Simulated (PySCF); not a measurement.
Compound: [WMe(CO)5]-, C6H3O5W (charge -1 and singlet state).
Bonds: W1–C2, W1–C6, W1–C8, W1–C10, W1–C12, W1–C14, C6–O7, C8–O9, C10–O11, C12–O13, C14–O15. Hydrogens: H3, H4, H5 on C2.

Method: PBE0-D3(BJ)/def2-SVP geometry optimisation, gas phase, def2 core potentials past Kr (PySCF).

What internal coordinates does the optimisation give?

| bond | length (pm) |
| --- | --- |
| W1–C2 | 235.6 |
| W1–C6 | 200.7 |
| W1–C8 and 3 like bonds | 204.8 |
| C2–H3, C2–H4, C2–H5 | 110.4 |
| C6–O7 | 116.5 |
| C8–O9 and 3 like bonds | 115.5 |

Bonds in one row agree within 1 pm and their mean is given. A selection of angles:
| angle | degrees |
| --- | --- |
| C2–W1–C6 | 179.3 |
| C2–W1–C8 | 87.0 |
| C2–W1–C10 | 85.6 |
| C6–W1–C8 | 93.6 |
| C8–W1–C10 | 172.6 |
| C8–W1–C12 | 89.8 |
| W1–C6–O7 | 179.9 |
| W1–C8–O9 | 177.8 |

The C–W distances run from 2.007 Å (W1–C6) to 2.356 Å (W1–C2), a spread of 0.349 Å. W1 (tungsten bonded to 6 C) is octahedral (the three widest angles are 179.3°, 173.0° and 172.6°, the others run from 85.6° to 93.9°).

PBE0-D3(BJ)/def2-SVP frequencies: not computed here.

Hardware: an Intel Xeon 6975P-C with one thread, no GPU, shared host. Cost: 4.2 min wall, 0.97 GiB resident at most. This is the geometry optimisation.
